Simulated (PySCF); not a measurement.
**Frontier orbitals and the lowest excitations**

C3H11GeNO2Si.
Structure used (PBE0-D3(BJ)/def2-SVP), in Å, numbered top down from 1:
```xyz
19
C3H11GeNO2Si angstrom
C     -0.8415   -0.9434    0.9401
N     -1.4864   -0.3448   -0.1991
C     -2.7547   -0.9015   -0.6079
C     -0.9673    0.6920   -0.8968
O     -1.5130    1.2188   -1.8546
Ge     0.7615    1.6056   -0.5500
O      1.7964    0.9329    0.7556
Si     3.2297    0.1003    0.8161
H     -0.6044   -2.0040    0.7479
H      0.0905   -0.4129    1.1732
H     -1.4979   -0.8979    1.8258
H     -2.6454   -1.9676   -0.8685
H     -3.4973   -0.8172    0.2032
H     -3.1098   -0.3461   -1.4845
H      0.4393    3.0474   -0.1409
H      1.5594    1.5242   -1.8611
H      2.9666   -1.3726    0.8726
H      4.0640    0.3858   -0.3937
H      3.9799    0.5016    2.0409
```

Computed, not measured: PySCF, TDDFT CAM-B3LYP/def2-SVPD, vertical, gas phase, core orbitals frozen in the response. The CAM-B3LYP/def2-SVPD calculation is non-relativistic and has no spin–orbit coupling, an omission that weighs most on germanium.

Frontier orbitals with the atoms that hold most of them (Löwdin shares over 4%, at most four atoms; ? is withheld):

| orbital | ε (eV) | atoms |
| --- | --- | --- |
| HOMO-3 | -10.26 | O7 39%, Si8 19%, H18 17%, Ge6 6% |
| HOMO-2 | -10.17 | O7 35%, Si8 17%, H17 14%, H19 8% |
| HOMO-1 | -8.72 | ? |
| HOMO | ? | ? |
| LUMO | 0.64 | Ge6 23%, Si8 20%, O7 8%, C1 6% |
| LUMO+1 | 0.84 | C4 24%, Ge6 20%, O5 16%, N2 12% |
| LUMO+2 | 1.06 | Ge6 18%, Si8 16%, C4 8%, H16 7% |

(1) Give the leading atoms of the HOMO.

(2) Give the leading atoms of the HOMO-1.

(3) What is the HOMO energy, and the HOMO–LUMO gap?

Answers

(1) O5 (bonded to C) 50%; C4 (bonded to Ge, N and O) 16%; Ge6 (bonded to C, O and 2 H) 11%; O7 (bonded to Ge and Si) 8%. By element: oxygen 57%, carbon 16% or more, germanium 11%.

(2) N2 (bonded to 3 C) 42%; O5 (bonded to C) 25%; C4 (bonded to Ge, N and O) 7%; C1 (bonded to N and 3 H) 7%. By element: nitrogen 42%, oxygen 25% or more, carbon 15% or more.

(3) ε(HOMO) = -8.56 eV; the gap is 9.20 eV (0.3382 hartree).

The HOMO–LUMO gap is 9.20 eV. Where does the response calculation put the lowest singlet, and from which orbitals?

S1 is at 5.11 eV (f = 0.0043), 4.09 eV below the gap, made of HOMO→LUMO+1 (77%), HOMO→LUMO (10%). Its leading pair isn't HOMO and LUMO; the energies of that pair differ by 9.40 eV. Without the coupling terms of the response equations the lowest excitation would equal the gap.

Next come S2 at 6.32 eV (f 0.105), HOMO→LUMO (38%), HOMO-1→LUMO+1 (36%); S3 at 6.68 eV (f 0.080), HOMO-1→LUMO (31%), HOMO→LUMO (28%), HOMO-1→LUMO+1 (19%); S4 at 6.74 eV (f 0.047), HOMO-1→LUMO+1 (28%), HOMO-1→LUMO (25%), HOMO-1→LUMO+2 (20%); S5 at 6.81 eV (f 0.043), HOMO→LUMO+2 (71%), HOMO→LUMO+4 (14%).

Löwdin shares depend on the basis, the more so with diffuse functions.

One conformer stands for the species.

The TDDFT CAM-B3LYP/def2-SVPD run behind this (19 atoms in its input) took 12 min of wall time on one thread of Arm Neoverse N1, with a peak memory of 1.3 GiB. The host was shared, so the time is rough.
